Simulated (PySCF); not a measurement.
PySCF job for 2-bromopropane (C3H7Br), SMILES CC(C)Br, r2SCAN/def2-TZVP. The structure is a stationary point at B3LYP-D3(BJ)/def2-SVP.

```python
import numpy as np
from pyscf import gto, scf, dft, lo
from pyscf.data import radii
from pyscf.prop.polarizability import rks as pol

mol = gto.M(
    atom='''
    C     1.56134540   -0.12613124   -1.27269709
    C     0.93004759    0.40977205    0.00000000
    C     1.56134540   -0.12613124    1.27269709
    Br   -1.01852540   -0.02523814    0.00000000
    H     1.49813175   -1.22450994   -1.31103789
    H     2.62745496    0.15848632   -1.29902835
    H     1.07300022    0.28102482   -2.16923360
    H     0.93478474    1.50827532    0.00000000
    H     1.49813175   -1.22450994    1.31103788
    H     2.62745496    0.15848632    1.29902834
    H     1.07300022    0.28102482    2.16923359
    ''',
    basis='def2-TZVP',
    charge=0,
    spin=0,
    symmetry=True,
    max_memory=1600,
    verbose=4,
)
mf = dft.RKS(mol, xc='r2scan').density_fit(auxbasis='def2-universal-jkfit')
mf.grids.level = 4
mf.conv_tol = 1e-10
mf.max_cycle = 100
mf.kernel()
mf.analyze()

dm = mf.make_rdm1()
dma, dmb = (dm[0], dm[1]) if dm.ndim == 3 else (dm / 2, dm / 2)
S, Zs, sl = mol.intor('int1e_ovlp'), mol.atom_charges(), mol.aoslice_by_atom()[:, 2:]
def atom_sum(d, blocks=sl):
    return np.array([d[p0:p1].sum() for p0, p1 in blocks])
pop = {'Mulliken': (atom_sum(np.diag(dma @ S)), atom_sum(np.diag(dmb @ S)))}
for name, c in (('lowdin', lo.orth_ao(mol, 'lowdin', pre_orth_ao=None)), ('meta_lowdin', lo.orth_ao(mol, 'meta_lowdin'))):
    c = S @ c
    pop[name] = (atom_sum(np.diag(c.T @ dma @ c)), atom_sum(np.diag(c.T @ dmb @ c)))
orbo = mf.mo_coeff[:, mf.mo_occ > 0]
c = S @ lo.vec_lowdin(lo.iao.iao(mol, orbo), S)
ref = lo.iao.reference_mol(mol).aoslice_by_atom()[:, 2:]
pop['IAO'] = (atom_sum(np.diag(c.T @ dma @ c), ref), atom_sum(np.diag(c.T @ dmb @ c), ref))
for name, (a, b) in pop.items():
    print(name, 'charges', (Zs - a - b).round(4), 'spin', (a - b).round(4))
PS, RS = (dma + dmb) @ S, (dma - dmb) @ S
mayer = np.array([[(PS[a:b, c:d] * PS[c:d, a:b].T + RS[a:b, c:d] * RS[c:d, a:b].T).sum() for c, d in sl] for a, b in sl])
c = S @ lo.orth_ao(mol, 'lowdin', pre_orth_ao=None)
wa, wb = c.T @ dma @ c, c.T @ dmb @ c
wiberg = np.array([[2 * (wa[a:b, e:f]**2 + wb[a:b, e:f]**2).sum() for e, f in sl] for a, b in sl])
for i in range(mol.natm):
    for j in range(i):
        if max(mayer[i, j], wiberg[i, j]) > 0.1:
            print(f'bond order {mol.atom_symbol(j)}{j + 1}-{mol.atom_symbol(i)}{i + 1}: Mayer {mayer[i, j]:.3f}, Wiberg (Lowdin) {wiberg[i, j]:.3f}')
# multipoles about the centre of nuclear charge
Zn = np.array([gto.charge(mol.atom_pure_symbol(i)) for i in range(mol.natm)])
O = Zn @ mol.atom_coords() / Zn.sum()
R = mol.atom_coords() - O
with mol.with_common_orig(O):
    r, rr = mol.intor('int1e_r'), mol.intor('int1e_rr').reshape(3, 3, mol.nao, mol.nao)
dip = (Zs @ R - np.einsum('xij,ij->x', r, dma + dmb)) * 2.541746473
q2 = np.einsum('a,ax,ay->xy', Zs, R, R) - np.einsum('xyij,ij->xy', rr, dma + dmb)
quad = (1.5 * q2 - 0.5 * np.trace(q2) * np.eye(3)) * 1.3450342
print('dipole / D', dip.round(4), 'traceless quadrupole (Buckingham) / D A', quad.round(4))
# charges fitted to the electrostatic potential on shells of 1.4 to 2.0 van der Waals radii
rv = radii.VDW[Zn]
leb = dft.LebedevGrid.MakeAngularGrid(50)[:, :3]
pts = np.vstack([p for s in (1.4, 1.6, 1.8, 2.0) for i in range(mol.natm) for p in [mol.atom_coord(i) + s * rv[i] * leb]
                 for p in [p[(np.linalg.norm(p[:, None] - mol.atom_coords(), axis=2) >= s * rv - 1e-6).all(1)]]])
A = 1 / np.linalg.norm(pts[:, None] - mol.atom_coords(), axis=2)
V = A @ Zs - np.hstack([np.einsum('gij,ij->g', mol.intor('int1e_grids', grids=p), dma + dmb) for p in np.array_split(pts, 40)])
n = mol.natm
esp = np.linalg.solve(np.block([[A.T @ A, np.ones((n, 1))], [np.ones((1, n)), np.zeros((1, 1))]]), np.r_[A.T @ V, mol.charge])[:n]
print('ESP charges', esp.round(4))
p = pol.Polarizability(mf)
p.max_cycle_cphf = 60
try:
    alpha = p.polarizability()
except RuntimeError as err:
    print('polarisability failed:', err)
```

Program output:

```
PySCF version 2.14.0

[INPUT] verbose = 4
[INPUT] num. atoms = 11
[INPUT] num. electrons = 60
[INPUT] charge = 0
[INPUT] spin (= nelec alpha-beta = 2S) = 0
[INPUT] symmetry True subgroup None
[INPUT] Mole.unit = angstrom
[INPUT] Symbol           X                Y                Z      unit          X                Y                Z       unit  Magmom
[INPUT]  1 C      1.561345400000  -0.126131240000  -1.272697090000 AA    2.950515191849  -0.238353499352  -2.405048939631 Bohr   0.0
[INPUT]  2 C      0.930047590000   0.409772050000   0.000000000000 AA    1.757535227912   0.774356948002   0.000000000000 Bohr   0.0
[INPUT]  3 C      1.561345400000  -0.126131240000   1.272697090000 AA    2.950515191849  -0.238353499352   2.405048939631 Bohr   0.0
[INPUT]  4 Br    -1.018525400000  -0.025238140000   0.000000000000 AA   -1.924734056913  -0.047693172493   0.000000000000 Bohr   0.0
[INPUT]  5 H      1.498131750000  -1.224509940000  -1.311037890000 AA    2.831058706015  -2.313988423408  -2.477502551028 Bohr   0.0
[INPUT]  6 H      2.627454960000   0.158486320000  -1.299028350000 AA    4.965170279030   0.299495739290  -2.454807809546 Bohr   0.0
[INPUT]  7 H      1.073000220000   0.281024820000  -2.169233600000 AA    2.027676547398   0.531059944005  -4.099257404204 Bohr   0.0
[INPUT]  8 H      0.934784740000   1.508275320000   0.000000000000 AA    1.766487144023   2.850227275241   0.000000000000 Bohr   0.0
[INPUT]  9 H      1.498131750000  -1.224509940000   1.311037880000 AA    2.831058706015  -2.313988423408   2.477502532130 Bohr   0.0
[INPUT] 10 H      2.627454960000   0.158486320000   1.299028340000 AA    4.965170279030   0.299495739290   2.454807790648 Bohr   0.0
[INPUT] 11 H      1.073000220000   0.281024820000   2.169233590000 AA    2.027676547398   0.531059944005   4.099257385307 Bohr   0.0

nuclear repulsion = 249.364082561192
point group symmetry = Cs
symmetry origin: [-1.88972613e-09  7.55890450e-09 -9.44863062e-10]
[...]
MO #133 (A' #79), energy= 2.71316162347033 occ= 0
MO #134 (A" #55), energy= 2.73358724520251 occ= 0
MO #135 (A' #80), energy= 2.8002300267407 occ= 0
MO #136 (A' #81), energy= 2.85328682674548 occ= 0
MO #137 (A' #82), energy= 2.89904654085953 occ= 0
MO #138 (A" #56), energy= 2.92149389202424 occ= 0
MO #139 (A' #83), energy= 2.99375633119433 occ= 0
MO #140 (A" #57), energy= 3.08586827366104 occ= 0
MO #141 (A" #58), energy= 3.12779053251728 occ= 0
MO #142 (A' #84), energy= 3.14966489104837 occ= 0
MO #143 (A' #85), energy= 3.16851715269221 occ= 0
MO #144 (A" #59), energy= 3.17810983882345 occ= 0
MO #145 (A' #86), energy= 3.27683647036718 occ= 0
MO #146 (A' #87), energy= 3.29567619760128 occ= 0
MO #147 (A" #60), energy= 3.31094665265347 occ= 0
MO #148 (A" #61), energy= 3.35334841773906 occ= 0
MO #149 (A' #88), energy= 3.39563401658259 occ= 0
MO #150 (A" #62), energy= 3.40694496429552 occ= 0
MO #151 (A' #89), energy= 3.41964209105299 occ= 0
MO #152 (A' #90), energy= 3.4815962407875 occ= 0
MO #153 (A" #63), energy= 3.48931278345879 occ= 0
MO #154 (A" #64), energy= 3.60237528230903 occ= 0
MO #155 (A' #91), energy= 3.61985172431809 occ= 0
MO #156 (A" #65), energy= 3.62685634441382 occ= 0
MO #157 (A' #92), energy= 3.67647756406955 occ= 0
MO #158 (A" #66), energy= 3.69259502541328 occ= 0
MO #159 (A' #93), energy= 3.84675800361627 occ= 0
MO #160 (A' #94), energy= 3.92611632281928 occ= 0
MO #161 (A" #67), energy= 4.03035319532291 occ= 0
MO #162 (A' #95), energy= 4.03817519110028 occ= 0
MO #163 (A" #68), energy= 4.07129318768439 occ= 0
MO #164 (A' #96), energy= 4.07943154535907 occ= 0
MO #165 (A" #69), energy= 4.13358778568722 occ= 0
MO #166 (A' #97), energy= 4.13529813693286 occ= 0
MO #167 (A" #70), energy= 4.15561643273592 occ= 0
MO #168 (A' #98), energy= 4.28695818429343 occ= 0
MO #169 (A" #71), energy= 4.35436089499351 occ= 0
MO #170 (A' #99), energy= 4.40752130788495 occ= 0
MO #171 (A' #100), energy= 4.42594222769564 occ= 0
MO #172 (A' #101), energy= 4.45912959908816 occ= 0
MO #173 (A" #72), energy= 4.46103433054889 occ= 0
MO #174 (A" #73), energy= 4.54141850885979 occ= 0
MO #175 (A' #102), energy= 4.65045948446219 occ= 0
MO #176 (A' #103), energy= 4.71099465173352 occ= 0
MO #177 (A" #74), energy= 4.72074156545106 occ= 0
MO #178 (A' #104), energy= 4.92402875314712 occ= 0
MO #179 (A" #75), energy= 4.93867263535255 occ= 0
MO #180 (A' #105), energy= 7.56701369528821 occ= 0
MO #181 (A' #106), energy= 22.2509063394454 occ= 0
MO #182 (A" #76), energy= 22.3124893915712 occ= 0
MO #183 (A' #107), energy= 22.4124964239347 occ= 0
 ** Mulliken pop on meta-lowdin orthogonal AOs  **
 ** Mulliken pop  **
pop of  0 C 1s            1.99990
pop of  0 C 2s            1.04489
pop of  0 C 3s            0.00223
pop of  0 C 4s            0.00096
pop of  0 C 5s            0.00002
pop of  0 C 2px           1.10187
pop of  0 C 2py           1.12217
pop of  0 C 2pz           1.05306
pop of  0 C 3px           0.00238
pop of  0 C 3py           0.00210
pop of  0 C 3pz           0.00263
pop of  0 C 4px           0.00036
pop of  0 C 4py           0.00027
pop of  0 C 4pz           0.00032
pop of  0 C 3dxy          0.00050
pop of  0 C 3dyz          0.00061
pop of  0 C 3dz^2         0.00093
pop of  0 C 3dxz          0.00077
pop of  0 C 3dx2-y2       0.00123
pop of  0 C 4dxy          0.00006
pop of  0 C 4dyz          0.00014
pop of  0 C 4dz^2         0.00030
pop of  0 C 4dxz          0.00018
pop of  0 C 4dx2-y2       0.00028
pop of  0 C 4f-3          0.00066
pop of  0 C 4f-2          0.00003
pop of  0 C 4f-1          0.00053
pop of  0 C 4f+0          0.00004
pop of  0 C 4f+1          0.00074
pop of  0 C 4f+2          0.00001
pop of  0 C 4f+3          0.00019
pop of  1 C 1s            1.99992
pop of  1 C 2s            1.04902
pop of  1 C 3s            0.00243
pop of  1 C 4s            0.00103
pop of  1 C 5s            0.00005
pop of  1 C 2px           0.83017
pop of  1 C 2py           1.09550
pop of  1 C 2pz           1.02304
pop of  1 C 3px           0.00179
pop of  1 C 3py           0.00228
pop of  1 C 3pz           0.00229
pop of  1 C 4px           0.00098
pop of  1 C 4py           0.00050
pop of  1 C 4pz           0.00016
pop of  1 C 3dxy          0.00175
pop of  1 C 3dyz          0.00078
pop of  1 C 3dz^2         0.00132
pop of  1 C 3dxz          0.00150
pop of  1 C 3dx2-y2       0.00212
pop of  1 C 4dxy          0.00011
pop of  1 C 4dyz          0.00013
pop of  1 C 4dz^2         0.00028
pop of  1 C 4dxz          0.00020
pop of  1 C 4dx2-y2       0.00025
pop of  1 C 4f-3          0.00053
pop of  1 C 4f-2          0.00003
pop of  1 C 4f-1          0.00055
pop of  1 C 4f+0          0.00004
pop of  1 C 4f+1          0.00058
pop of  1 C 4f+2          0.00005
pop of  1 C 4f+3          0.00014
pop of  2 C 1s            1.99990
pop of  2 C 2s            1.04489
pop of  2 C 3s            0.00223
pop of  2 C 4s            0.00096
pop of  2 C 5s            0.00002
pop of  2 C 2px           1.10187
pop of  2 C 2py           1.12217
pop of  2 C 2pz           1.05306
pop of  2 C 3px           0.00238
pop of  2 C 3py           0.00210
pop of  2 C 3pz           0.00263
pop of  2 C 4px           0.00036
pop of  2 C 4py           0.00027
pop of  2 C 4pz           0.00032
pop of  2 C 3dxy          0.00050
pop of  2 C 3dyz          0.00061
pop of  2 C 3dz^2         0.00093
pop of  2 C 3dxz          0.00077
pop of  2 C 3dx2-y2       0.00123
pop of  2 C 4dxy          0.00006
pop of  2 C 4dyz          0.00014
pop of  2 C 4dz^2         0.00030
pop of  2 C 4dxz          0.00018
pop of  2 C 4dx2-y2       0.00028
pop of  2 C 4f-3          0.00066
pop of  2 C 4f-2          0.00003
pop of  2 C 4f-1          0.00053
pop of  2 C 4f+0          0.00004
pop of  2 C 4f+1          0.00074
pop of  2 C 4f+2          0.00001
pop of  2 C 4f+3          0.00019
pop of  3 Br 1s           1.99997
pop of  3 Br 2s           1.99931
pop of  3 Br 3s           1.99833
pop of  3 Br 4s           1.93565
pop of  3 Br 5s           0.00195
pop of  3 Br 6s           0.00168
pop of  3 Br 2px          1.99998
pop of  3 Br 2py          1.99998
pop of  3 Br 2pz          1.99998
pop of  3 Br 3px          1.99969
pop of  3 Br 3py          1.99981
pop of  3 Br 3pz          1.99982
pop of  3 Br 4px          1.28089
pop of  3 Br 4py          1.94778
pop of  3 Br 4pz          1.98114
pop of  3 Br 5px          0.00276
pop of  3 Br 5py          0.00237
pop of  3 Br 5pz          0.00224
pop of  3 Br 6px          0.00020
pop of  3 Br 6py          0.00014
pop of  3 Br 6pz          0.00015
pop of  3 Br 3dxy         1.99987
pop of  3 Br 3dyz         1.99989
pop of  3 Br 3dz^2        1.99988
pop of  3 Br 3dxz         1.99987
pop of  3 Br 3dx2-y2      1.99986
pop of  3 Br 4dxy         0.00165
pop of  3 Br 4dyz         0.00020
pop of  3 Br 4dz^2        0.00138
pop of  3 Br 4dxz         0.00124
pop of  3 Br 4dx2-y2      0.00346
pop of  3 Br 5dxy         0.00026
pop of  3 Br 5dyz         0.00002
pop of  3 Br 5dz^2        0.00004
pop of  3 Br 5dxz         0.00030
pop of  3 Br 5dx2-y2      0.00007
pop of  3 Br 6dxy         0.00002
pop of  3 Br 6dyz         0.00001
pop of  3 Br 6dz^2        0.00002
pop of  3 Br 6dxz         0.00003
pop of  3 Br 6dx2-y2      0.00002
pop of  3 Br 4f-3         0.00021
pop of  3 Br 4f-2         0.00003
pop of  3 Br 4f-1         0.00002
pop of  3 Br 4f+0         0.00007
pop of  3 Br 4f+1         0.00020
pop of  3 Br 4f+2         0.00010
pop of  3 Br 4f+3         0.00032
pop of  4 H 1s            0.87109
pop of  4 H 2s            0.00403
pop of  4 H 3s            0.00234
pop of  4 H 2px           0.00007
pop of  4 H 2py           0.00066
pop of  4 H 2pz           0.00006
pop of  5 H 1s            0.87366
pop of  5 H 2s            0.00388
pop of  5 H 3s            0.00217
pop of  5 H 2px           0.00066
pop of  5 H 2py           0.00011
pop of  5 H 2pz           0.00009
pop of  6 H 1s            0.86538
pop of  6 H 2s            0.00431
pop of  6 H 3s            0.00235
pop of  6 H 2px           0.00019
pop of  6 H 2py           0.00011
pop of  6 H 2pz           0.00050
pop of  7 H 1s            0.86495
pop of  7 H 2s            0.00475
pop of  7 H 3s            0.00269
pop of  7 H 2px           0.00029
pop of  7 H 2py           0.00079
pop of  7 H 2pz           0.00012
pop of  8 H 1s            0.87109
pop of  8 H 2s            0.00403
pop of  8 H 3s            0.00234
pop of  8 H 2px           0.00007
pop of  8 H 2py           0.00066
pop of  8 H 2pz           0.00006
pop of  9 H 1s            0.87366
pop of  9 H 2s            0.00388
pop of  9 H 3s            0.00217
pop of  9 H 2px           0.00066
pop of  9 H 2py           0.00011
pop of  9 H 2pz           0.00009
pop of  10 H 1s           0.86538
pop of  10 H 2s           0.00431
pop of  10 H 3s           0.00235
pop of  10 H 2px          0.00019
pop of  10 H 2py          0.00011
pop of  10 H 2pz          0.00050
 [note: PySCF takes these on meta-Lowdin orbitals]
 ** Mulliken atomic charges  **
charge of    0C =     -0.34037
charge of    1C =     -0.01949
charge of    2C =     -0.34037
charge of    3Br =     -0.16287
charge of    4H =      0.12175
charge of    5H =      0.11944
charge of    6H =      0.12716
charge of    7H =      0.12641
charge of    8H =      0.12175
charge of    9H =      0.11944
charge of   10H =      0.12716
Dipole moment(X, Y, Z, Debye):  2.38661,  0.38957, -0.00000
Mulliken charges [-0.317   0.0279 -0.317  -0.1911  0.1147  0.1066  0.1264  0.1017  0.1147
  0.1066  0.1264] spin [0. 0. 0. 0. 0. 0. 0. 0. 0. 0. 0.]
lowdin charges [-0.3128 -0.4639 -0.3128  0.1898  0.126   0.1278  0.1258  0.1404  0.126
  0.1278  0.1258] spin [0. 0. 0. 0. 0. 0. 0. 0. 0. 0. 0.]
meta_lowdin charges [-0.3404 -0.0195 -0.3404 -0.1629  0.1217  0.1194  0.1272  0.1264  0.1217
  0.1194  0.1272] spin [0. 0. 0. 0. 0. 0. 0. 0. 0. 0. 0.]
IAO charges [-0.4255 -0.0883 -0.4255 -0.1312  0.1511  0.148   0.1573  0.1578  0.1511
  0.148   0.1573] spin [0. 0. 0. 0. 0. 0. 0. 0. 0. 0. 0.]
bond order C1-C2: Mayer 0.991, Wiberg (Lowdin) 1.300
bond order C1-C3: Mayer -0.001, Wiberg (Lowdin) 0.151
bond order C2-C3: Mayer 0.991, Wiberg (Lowdin) 1.300
bond order C1-Br4: Mayer 0.003, Wiberg (Lowdin) 0.156
bond order C2-Br4: Mayer 0.987, Wiberg (Lowdin) 1.406
bond order C3-Br4: Mayer 0.003, Wiberg (Lowdin) 0.156
bond order C1-H5: Mayer 0.968, Wiberg (Lowdin) 0.898
bond order C1-H6: Mayer 0.953, Wiberg (Lowdin) 0.886
bond order C1-H7: Mayer 0.970, Wiberg (Lowdin) 0.901
bond order C2-H8: Mayer 0.962, Wiberg (Lowdin) 0.831
bond order C3-H9: Mayer 0.968, Wiberg (Lowdin) 0.898
bond order C3-H10: Mayer 0.953, Wiberg (Lowdin) 0.886
bond order C3-H11: Mayer 0.970, Wiberg (Lowdin) 0.901
dipole / D [ 2.3866  0.3896 -0.    ] traceless quadrupole (Buckingham) / D A [[ 1.0265  1.0422 -0.    ]
 [ 1.0422 -0.5843 -0.    ]
 [-0.     -0.     -0.4422]]
ESP charges [-0.608   0.2604 -0.608  -0.2139  0.19    0.1806  0.166   0.0962  0.19
  0.1806  0.166 ]
Isotropic polarizability 58.5932938534
Polarizability anisotropy 20.8532432211
```

The run converged.

Cost: about 4 core-minutes (a rough figure).
